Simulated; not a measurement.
Reaction (ligand exchange at the Si–C bond): `CC(F)[SiH2][SiH3]` + `[NH2][AlH][OH]` → `[NH2][AlH][O][SiH2][SiH3]` + `CCF`

Gas-phase electronic energies from the program, PBE0-D4/def2-TZVP geometries. CCSD(T)/CBS is the MP2 limit (def2-TZVPP, def2-QZVPP) plus CCSD(T) − MP2 in def2-TZVPP, frozen cores. This one scheme is used for every species. Each species was taken in one conformer, which may not be the lowest.

```json
{"level": "MP2/def2-TZVPP", "ΔE (kJ/mol)": "-130.7"}
{"level": "CCSD/def2-TZVPP", "ΔE (kJ/mol)": "-133.1"}
```

**Question.** What does CCSD(T)/CBS give? (An estimate is asked.)

**Answer.** The program gave: -128.2 kJ/mol. The listed levels differ from it by -2.5, -4.9 kJ/mol.

Largest T1 diagnostic among the species: 0.012.

From PBE to PBE0 (25 % exact exchange), in def2-TZVPP and without D4, ΔE moves by −8.0 kJ/mol. In def2-TZVPP, CCSD(T) changes the Hartree–Fock value by +26.1 kJ/mol (the triples alone add +3.7 kJ/mol) and MP2 changes it by +24.8 kJ/mol.

CCSD(T)/CBS has its own doubt, a few kJ/mol and more with outer-core shells, so smaller differences from it don't rank the levels.

Wall times of runs on species here (7 to 14 atoms): PBE0-D4/def2-TZVPP single point (4 runs), 1.6 to 4.5 s each; CCSD(T)/def2-TZVPP single point (4 runs), 9.5 s to 12 min each. They ran on 2 to 4 threads of Arm Neoverse V1 or Arm Neoverse V2 (where recorded). Some hosts were shared, so the times are rough. The program was a development build.
